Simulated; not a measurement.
# Molecular dynamics of BClFH4N

input.yaml

```yaml
crystal:
  periodic: [false, false, false]
  atoms:
    - { symbol: B, position_ang: [-0.099084, 0.247269, 0.247235] }
    - { symbol: "N", position_ang: [-0.08995, 0.129276, 1.786783] }
    - { symbol: H, position_ang: [-0.843184, -0.370096, 2.222725] }
    - { symbol: H, position_ang: [0.802976, -0.080717, 2.196376] }
    - { symbol: F, position_ang: [1.098955, 0.049801, -0.316693] }
    - { symbol: Cl, position_ang: [-1.547564, -0.479131, -0.564572] }
    - { symbol: H, position_ang: [-0.311804, 1.636459, 0.237112] }
    - { symbol: H, position_ang: [-0.268445, 1.320937, 1.191433] }
basis:
  gaussian: { orbitals: def2-SVP }
hamiltonian:
  xc: hf
md:
  timestep: 0.5
  n_steps: 200
  ensemble: nve
  temperature: 100.0
  initial_velocities: maxwell_boltzmann
  seed: 5937
```

Run as:

```bash
$ dft run input.yaml --threads 1 --pin off --max-ram 2048MiB --backend cpu --events-out ev --progress --plain --runs-dir out
```

It starts at the highest image of a converged band. Of that band: Neighbouring images differ by up to 1.8 eV, so the band resolves the path poorly. A vibrational analysis at the climbing image gives one clearly imaginary mode, 1882i cm⁻¹: a first-order saddle point.

Output, in part (one step line in 4, the closing report, with atoms numbered from 0):

```
md step     0: t =     0.00 fs  T =   100.0 K  F+E_penalty+E_count = -17419.45710405 eV  E_kin = 0.077556 eV  conserved = -17419.37954805 eV  (35 SCF iters)
md step     4: t =     2.00 fs  T =    73.5 K  F+E_penalty+E_count = -17419.43605864 eV  E_kin = 0.057019 eV  conserved = -17419.37903972 eV  (28 SCF iters)
md step     8: t =     4.00 fs  T =    86.9 K  F+E_penalty+E_count = -17419.44667939 eV  E_kin = 0.067415 eV  conserved = -17419.37926430 eV  (37 SCF iters)
md step    12: t =     6.00 fs  T =   123.3 K  F+E_penalty+E_count = -17419.47443541 eV  E_kin = 0.095637 eV  conserved = -17419.37879845 eV  (36 SCF iters)
md step    16: t =     8.00 fs  T =   292.9 K  F+E_penalty+E_count = -17419.60607379 eV  E_kin = 0.227152 eV  conserved = -17419.37892165 eV  (35 SCF iters)
md step    20: t =    10.00 fs  T =   605.1 K  F+E_penalty+E_count = -17419.84847466 eV  E_kin = 0.469297 eV  conserved = -17419.37917769 eV  (35 SCF iters)
md step    24: t =    12.00 fs  T =  1101.2 K  F+E_penalty+E_count = -17420.23316081 eV  E_kin = 0.854052 eV  conserved = -17419.37910902 eV  (35 SCF iters)
md step    28: t =    14.00 fs  T =  1726.9 K  F+E_penalty+E_count = -17420.71946968 eV  E_kin = 1.339294 eV  conserved = -17419.38017552 eV  (35 SCF iters)
md step    32: t =    16.00 fs  T =  2246.6 K  F+E_penalty+E_count = -17421.12242204 eV  E_kin = 1.742373 eV  conserved = -17419.38004875 eV  (36 SCF iters)
md step    36: t =    18.00 fs  T =  2616.6 K  F+E_penalty+E_count = -17421.40967403 eV  E_kin = 2.029357 eV  conserved = -17419.38031744 eV  (36 SCF iters)
md step    40: t =    20.00 fs  T =  2794.3 K  F+E_penalty+E_count = -17421.54730857 eV  E_kin = 2.167121 eV  conserved = -17419.38018807 eV  (36 SCF iters)
md step    44: t =    22.00 fs  T =  2893.3 K  F+E_penalty+E_count = -17421.62328349 eV  E_kin = 2.243906 eV  conserved = -17419.37937769 eV  (37 SCF iters)
md step    48: t =    24.00 fs  T =  3032.9 K  F+E_penalty+E_count = -17421.73225071 eV  E_kin = 2.352171 eV  conserved = -17419.38008010 eV  (37 SCF iters)
md step    52: t =    26.00 fs  T =  3096.3 K  F+E_penalty+E_count = -17421.78111987 eV  E_kin = 2.401373 eV  conserved = -17419.37974654 eV  (37 SCF iters)
md step    56: t =    28.00 fs  T =  3025.6 K  F+E_penalty+E_count = -17421.72671085 eV  E_kin = 2.346541 eV  conserved = -17419.38017011 eV  (37 SCF iters)
md step    60: t =    30.00 fs  T =  2831.0 K  F+E_penalty+E_count = -17421.57507446 eV  E_kin = 2.195633 eV  conserved = -17419.37944165 eV  (37 SCF iters)
md step    64: t =    32.00 fs  T =  2645.8 K  F+E_penalty+E_count = -17421.43154102 eV  E_kin = 2.051967 eV  conserved = -17419.37957406 eV  (38 SCF iters)
md step    68: t =    34.00 fs  T =  2520.7 K  F+E_penalty+E_count = -17421.33435836 eV  E_kin = 1.954993 eV  conserved = -17419.37936569 eV  (37 SCF iters)
md step    72: t =    36.00 fs  T =  2500.0 K  F+E_penalty+E_count = -17421.31795652 eV  E_kin = 1.938900 eV  conserved = -17419.37905635 eV  (28 SCF iters)
md step    76: t =    38.00 fs  T =  2608.2 K  F+E_penalty+E_count = -17421.40253730 eV  E_kin = 2.022783 eV  conserved = -17419.37975408 eV  (38 SCF iters)
md step    80: t =    40.00 fs  T =  2704.8 K  F+E_penalty+E_count = -17421.47731054 eV  E_kin = 2.097764 eV  conserved = -17419.37954680 eV  (37 SCF iters)
md step    84: t =    42.00 fs  T =  2742.5 K  F+E_penalty+E_count = -17421.50721793 eV  E_kin = 2.126983 eV  conserved = -17419.38023522 eV  (37 SCF iters)
md step    88: t =    44.00 fs  T =  2701.9 K  F+E_penalty+E_count = -17421.47449607 eV  E_kin = 2.095474 eV  conserved = -17419.37902227 eV  (37 SCF iters)
md step    92: t =    46.00 fs  T =  2775.2 K  F+E_penalty+E_count = -17421.53218760 eV  E_kin = 2.152343 eV  conserved = -17419.37984510 eV  (37 SCF iters)
md step    96: t =    48.00 fs  T =  2867.9 K  F+E_penalty+E_count = -17421.60369992 eV  E_kin = 2.224238 eV  conserved = -17419.37946165 eV  (37 SCF iters)
md step   100: t =    50.00 fs  T =  2929.9 K  F+E_penalty+E_count = -17421.65230580 eV  E_kin = 2.272305 eV  conserved = -17419.38000087 eV  (37 SCF iters)
md step   104: t =    52.00 fs  T =  2888.8 K  F+E_penalty+E_count = -17421.62025287 eV  E_kin = 2.240428 eV  conserved = -17419.37982495 eV  (37 SCF iters)
md step   108: t =    54.00 fs  T =  2775.1 K  F+E_penalty+E_count = -17421.53186380 eV  E_kin = 2.152272 eV  conserved = -17419.37959215 eV  (36 SCF iters)
md step   112: t =    56.00 fs  T =  2681.0 K  F+E_penalty+E_count = -17421.45902757 eV  E_kin = 2.079247 eV  conserved = -17419.37978072 eV  (37 SCF iters)
md step   116: t =    58.00 fs  T =  2626.9 K  F+E_penalty+E_count = -17421.41627831 eV  E_kin = 2.037322 eV  conserved = -17419.37895633 eV  (38 SCF iters)
md step   120: t =    60.00 fs  T =  2716.5 K  F+E_penalty+E_count = -17421.48673647 eV  E_kin = 2.106788 eV  conserved = -17419.37994800 eV  (37 SCF iters)
md step   124: t =    62.00 fs  T =  2785.1 K  F+E_penalty+E_count = -17421.53921342 eV  E_kin = 2.160002 eV  conserved = -17419.37921146 eV  (37 SCF iters)
md step   128: t =    64.00 fs  T =  2858.3 K  F+E_penalty+E_count = -17421.59699877 eV  E_kin = 2.216807 eV  conserved = -17419.38019189 eV  (37 SCF iters)
md step   132: t =    66.00 fs  T =  2860.0 K  F+E_penalty+E_count = -17421.59751755 eV  E_kin = 2.218108 eV  conserved = -17419.37940977 eV  (37 SCF iters)
md step   136: t =    68.00 fs  T =  2874.9 K  F+E_penalty+E_count = -17421.60965702 eV  E_kin = 2.229693 eV  conserved = -17419.37996376 eV  (36 SCF iters)
md step   140: t =    70.00 fs  T =  2851.8 K  F+E_penalty+E_count = -17421.59122914 eV  E_kin = 2.211736 eV  conserved = -17419.37949296 eV  (37 SCF iters)
md step   144: t =    72.00 fs  T =  2825.5 K  F+E_penalty+E_count = -17421.57100416 eV  E_kin = 2.191322 eV  conserved = -17419.37968189 eV  (37 SCF iters)
md step   148: t =    74.00 fs  T =  2783.6 K  F+E_penalty+E_count = -17421.53876891 eV  E_kin = 2.158866 eV  conserved = -17419.37990311 eV  (37 SCF iters)
md step   152: t =    76.00 fs  T =  2690.2 K  F+E_penalty+E_count = -17421.46568149 eV  E_kin = 2.086426 eV  conserved = -17419.37925583 eV  (36 SCF iters)
md step   156: t =    78.00 fs  T =  2652.6 K  F+E_penalty+E_count = -17421.43723446 eV  E_kin = 2.057242 eV  conserved = -17419.37999284 eV  (37 SCF iters)
md step   160: t =    80.00 fs  T =  2615.2 K  F+E_penalty+E_count = -17421.40736793 eV  E_kin = 2.028213 eV  conserved = -17419.37915540 eV  (37 SCF iters)
md step   164: t =    82.00 fs  T =  2662.6 K  F+E_penalty+E_count = -17421.44492767 eV  E_kin = 2.064968 eV  conserved = -17419.37995990 eV  (37 SCF iters)
md step   168: t =    84.00 fs  T =  2709.0 K  F+E_penalty+E_count = -17421.47988750 eV  E_kin = 2.100986 eV  conserved = -17419.37890167 eV  (37 SCF iters)
md step   172: t =    86.00 fs  T =  2840.5 K  F+E_penalty+E_count = -17421.58297770 eV  E_kin = 2.203000 eV  conserved = -17419.37997724 eV  (37 SCF iters)
md step   176: t =    88.00 fs  T =  2914.6 K  F+E_penalty+E_count = -17421.64011650 eV  E_kin = 2.260419 eV  conserved = -17419.37969743 eV  (36 SCF iters)
md step   180: t =    90.00 fs  T =  2947.0 K  F+E_penalty+E_count = -17421.66553602 eV  E_kin = 2.285552 eV  conserved = -17419.37998438 eV  (36 SCF iters)
md step   184: t =    92.00 fs  T =  2965.9 K  F+E_penalty+E_count = -17421.68005940 eV  E_kin = 2.300221 eV  conserved = -17419.37983819 eV  (37 SCF iters)
md step   188: t =    94.00 fs  T =  2978.0 K  F+E_penalty+E_count = -17421.68918936 eV  E_kin = 2.309607 eV  conserved = -17419.37958279 eV  (36 SCF iters)
md step   192: t =    96.00 fs  T =  2967.8 K  F+E_penalty+E_count = -17421.68201780 eV  E_kin = 2.301695 eV  conserved = -17419.38032232 eV  (36 SCF iters)
md step   196: t =    98.00 fs  T =  2818.6 K  F+E_penalty+E_count = -17421.56536415 eV  E_kin = 2.186007 eV  conserved = -17419.37935676 eV  (36 SCF iters)
md step   200: t =   100.00 fs  T =  2687.2 K  F+E_penalty+E_count = -17421.46409172 eV  E_kin = 2.084049 eV  conserved = -17419.38004284 eV  (36 SCF iters)
Total energy: -17421.46409172 eV, -640.2269966784 hartree
Atom 0 at     0.015870    -0.357714     0.449466 Å, force    -3.420745    -2.022530     1.701519 eV/Å
Atom 1 at     0.020599    -0.844699     1.795268 Å, force    -0.052275     2.179245    -0.284520 eV/Å
Atom 2 at    -0.852792    -0.668365     2.312197 Å, force     1.071701    -0.585469    -0.575130 eV/Å
Atom 3 at     0.786859    -0.320195     2.210829 Å, force    -0.304386    -0.791965     0.647937 eV/Å
Atom 4 at     1.051618     0.107436    -0.089806 Å, force     2.268276     1.032230    -1.368461 eV/Å
Atom 5 at    -1.532759    -0.473623    -0.460954 Å, force     0.437427     0.188507    -0.121354 eV/Å
Atom 6 at    -1.471567    11.470270    -4.315697 Å, force     0.000086     0.006532     0.002313 eV/Å
Atom 7 at    -1.480405    10.767035    -4.566746 Å, force    -0.000085    -0.006548    -0.002306 eV/Å
Dipole moment:     0.077615     0.198540     0.448109 e Å
```

The run went to its last step. The conserved energy stayed within 0.2 meV per atom of its start (net change -0.062 meV per atom), so the integration is sound. The kinetic energy rose, since the run started high on the potential surface and went downhill. It ends in pieces (BClFH2N + H2), so much of that is their flight and rotation, not heat. A run of 0.1 ps of so small a system gives no equilibrium averages. The orbitals stay closed-shell, which can raise the energy where a bond breaks towards radicals; this wasn't checked here.

Between its relaxed ends the band would form B1–H7, N2–H8 and break H7–H8. These pairs go: B1–H7 1.41 → 12.84 Å, N2–H8 1.34 → 13.33 Å, H7–H8 1.01 → 0.75 Å. In the last frame they stand as before the step (other bonds may differ from the relaxed reactants and products). It ends as BClFH2N + H2. Pairs count as bonded within 1.25 times the sum of covalent radii (0.12 Å more for H–H).

Last frame:

```xyz
8
Properties=species:S:1:pos:R:3
B 0.016 -0.358 0.450
N 0.021 -0.845 1.795
H -0.853 -0.668 2.312
H 0.787 -0.320 2.211
F 1.052 0.107 -0.090
Cl -1.533 -0.474 -0.461
H -1.472 11.470 -4.316
H -1.480 10.767 -4.567
```

Time of the run: 3 min on 1 thread of Arm Neoverse V2, on a shared host, peak memory 0.16 GiB.
